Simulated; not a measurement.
Al(Cl)(Br)(vinyl) (C2H3AlBrCl), SMILES C=[CH][Al]([Cl])[Br].

The structure is a stationary point at PBE-D3(BJ)/def2-SVP. The structure was generated by enumeration; whether it is a known compound was not checked. The values are those of a single conformer.

Two levels are set side by side: PBE/def2-SVPD and PBE0/def2-SVPD. Energy differences of separate SCF runs at the same geometry; the states with an electron removed or added have multiplicity 2 and 2. Differences are taken from unrounded values.

| quantity | PBE |
|---|---|
| vertical ionisation energy (eV) | 10.03 |
| vertical singlet–triplet gap (eV) | 3.95 |

Question: These are the PBE values. What does PBE0 give? (Estimate from the structure and the level; the computed values follow.)

Answer: 
```csv
quantity,PBE0,PBE minus PBE0
vertical ionisation energy (eV),10.42,-0.39
vertical singlet–triplet gap (eV),3.80,0.15
```
